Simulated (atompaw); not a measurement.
## zirconium: PAW (atompaw) pseudisation with PBE, scalar-relativistic reference atom.

```json
{
  "Element": "zirconium",
  "Generator": "atompaw 4.2.0.5",
  "Type": "PAW",
  "Functional": "PBE",
  "Relativity": "scalar-relativistic",
  "Frozen core": "[Kr]",
  "Valence charge": "4",
  "Reference configuration": "4d2 5s2 5p0",
  "Partial waves": "5s (bound): rc 1.50 bohr; 5s channel at 0.5 Ry: rc 1.50 bohr; 5p (bound, empty): rc 3.00 bohr; 5p channel at 0.2 Ry: rc 3.00 bohr; 4d (bound): rc 2.00 bohr; 4d channel at 2.4 Ry: rc 2.00 bohr",
  "Local potential": "vpsmatchnc scheme with l = 3 at 1 Ry, radius 2.85 bohr",
  "Core correction": "smooth core density matched at 2.85 bohr",
  "Augmentation charge": "besselshape compensation charge, radius 2.95 bohr; PAW radius 3.00 bohr; waves and projectors: custom rrkj vanderbiltortho"
}
```

What the tests gave:

| Quantity | Value |
| --- | --- |
| Cutoffs needed | 21 Ry and 30 Ry (the cutoffs (Ry, on a coarse ladder) from which the occupation-weighted sum of valence levels, in a spherical-Bessel basis at the reference potential, stays within 10 and 1 mRy of its value at 400 Ry) |
| Ghost test | ghost states, extra bound levels that the all-electron valence spectrum of the same l lacks: s at -53.1 eV, p at -32.1 eV; a true bound ghost makes a file unfit for plane-wave use (spherical-Bessel basis up to 400 Ry, 20 bohr box) |
| Lowest eigenvalue of the overlap operator | 0.37 (s channel) |
| Overlap eigenvalues printed by atompaw (projector basis) | 0.427, 1.39, 1.79, 15.1, 2.92e+03, 4.75e+04 |
| Share of each valence orbital outside the PAW sphere | 5s 68 %, 5p 89 %, 4d 22 % |

Generation and tests took about 7 s on one core of a shared server CPU.
